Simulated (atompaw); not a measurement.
## How hard is this Sb PAW (atompaw) potential?

antimony, PAW, made with atompaw 4.2.0.5 (PBE, scalar-relativistic). Core [Kr] 4d10, reference 5s1.75 5p3.25. Waves: 5s (bound): rc 1.55 bohr; 5s channel at 4.4 Ry: rc 1.55 bohr; 5p (bound): rc 2.25 bohr; 5p channel at 0.3 Ry: rc 2.25 bohr. Local part: bessel scheme, radius 2.00 bohr. Core correction: smooth core density matched at 1.15 bohr. Augmentation charge: besselshape compensation charge, radius 1.65 bohr; PAW radius 2.25 bohr; waves and projectors: custom rrkj gramschmidtortho.

The pseudo-atom Hamiltonian at the reference potential is diagonalised in spherical Bessel functions j_l(qr) that vanish at 20 bohr, with q² up to the cutoff. All-electron valence levels (Ry): 5s -0.9581, 5p -0.3658.

Task: How do the lowest levels (Ry) of each channel move with the cutoff, and are there ghosts?

Result:

```tsv
cutoff (Ry)	s #1	s #2	p #1	d #1	d #2	f #1	f #2	Σ f·Δε (mRy)
8	-0.9467	-0.0353	-0.3656	0.0369	0.0982	0.1094	0.2294	20.6
12	-0.9753	-0.0376	-0.3657	0.0361	0.0972	0.1094	0.2294	30.5
21	-0.9816	-0.0381	-0.3658	0.0360	0.0972	0.1094	0.2294	41.2
30	-0.9860	-0.0390	-0.3658	0.0360	0.0972	0.1094	0.2294	48.9
40	-1.6458	-0.9535	-0.3658	0.0360	0.0972	0.1094	0.2294	8.0
50	-1.7482	-0.9570	-0.3658	0.0360	0.0972	0.1094	0.2294	2.0
70	-1.7846	-0.9578	-0.3658	0.0360	0.0972	0.1094	0.2294	0.4
90	-1.7896	-0.9580	-0.3658	0.0360	0.0972	0.1094	0.2294	0.2
400	-1.7945	-0.9581	-0.3658	0.0360	0.0972	0.1094	0.2294	0.0
```

Result: ghost state, extra bound levels that the all-electron valence spectrum of the same l lacks: s at -24.4 eV (a true bound ghost makes a file unfit for plane-wave use); 10 mRy is reached at 40 Ry and 1 mRy at 70 Ry.

The atompaw run behind this took 7.7 s (wall time) on one thread (processor not recorded).
